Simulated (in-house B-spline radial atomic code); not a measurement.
Whole-atom quantities along the 71-electron series, configuration [Xe] 4f14 5d3. Computed with a radial B-spline atomic code at the basis-set limit: non-relativistic Hartree-Fock, average of the configuration, point nuclei.

For ions that NIST doesn't list, the configuration is carried over from the isoelectronic series.

This level leaves out relativity, spin-orbit splitting included, which matters for heavy ions.

| ion | Z | E/Z² (Eh) | Σ<r²> (bohr²) | n(0)/Z³ (bohr⁻³) | Lamb diamagnetic shielding (ppm) | repulsion over attraction |
| --- | --- | --- | --- | --- | --- | --- |
| No31+ | 102 | -3.1121 | 8.2222 | 0.72439 | 12944.4 | 0.1294 |
| Lr32+ | 103 | -3.1211 | 7.9551 | 0.72463 | 13094.7 | 0.12844 |
| Rf33+ | 104 | -3.13 | 7.7015 | 0.72487 | 13244.9 | 0.12749 |
| Db34+ | 105 | -3.1387 | 7.4604 | 0.72511 | 13395.1 | 0.12655 |
| Sg35+ | 106 | -3.1473 | 7.2309 | 0.72534 | 13545.3 | 0.12562 |
| Bh36+ | 107 | -3.1558 | 7.0124 | 0.72557 | 13695.4 | 0.1247 |
| Hs37+ | 108 | -3.1641 | 6.8041 | 0.7258 | 13845.6 | 0.12379 |
| Mt38+ | 109 | ? | ? | ? | ? | ? |
| Ds39+ | 110 | ? | ? | ? | ? | ? |
| Rg40+ | 111 | -3.1884 | 6.234 | 0.72646 | 14295.9 | 0.12113 |
| Cn41+ | 112 | -3.1963 | 6.0604 | 0.72667 | 14446 | 0.12026 |
| Fl43+ | 114 | -3.2117 | 5.735 | 0.72709 | 14746.2 | 0.11856 |
| Mc44+ | 115 | -3.2192 | 5.5824 | 0.72729 | 14896.3 | 0.11772 |
| Lv45+ | 116 | -3.2266 | 5.436 | 0.72749 | 15046.3 | 0.11689 |
| Ts46+ | 117 | ? | ? | ? | ? | ? |
| Og47+ | 118 | -3.2411 | 5.1605 | 0.72788 | 15346.4 | 0.11527 |

Question: Fill in the row of Mt38+.

Answer: E/Z² (Eh): -3.1724; Σ<r²> (bohr²): 6.6053; n(0)/Z³ (bohr⁻³): 0.72602; Lamb diamagnetic shielding (ppm): 13995.7; repulsion over attraction: 0.12289.

Question: Fill in the row of Ds39+.

Answer: E/Z² (Eh): -3.1805; Σ<r²> (bohr²): 6.4154; n(0)/Z³ (bohr⁻³): 0.72624; Lamb diamagnetic shielding (ppm): 14145.8; repulsion over attraction: 0.122.

Question: Fill in the row of Ts46+.

Answer: E/Z² (Eh): -3.2339; Σ<r²> (bohr²): 5.2955; n(0)/Z³ (bohr⁻³): 0.72769; Lamb diamagnetic shielding (ppm): 15196.4; repulsion over attraction: 0.11608.

Question: With what power of Z does the column «Σ<r²> (bohr²)» change over this range?

Answer: A fit of the logarithm of its size against log Z from Z = 102 to 118 has slope -3.19. Unscreened non-relativistic hydrogenic orbitals would give -2.

Time and hardware: 16 timed runs behind this took 0.07 to 0.13 s of wall time each (median 0.11 s), on one thread (processor not recorded).
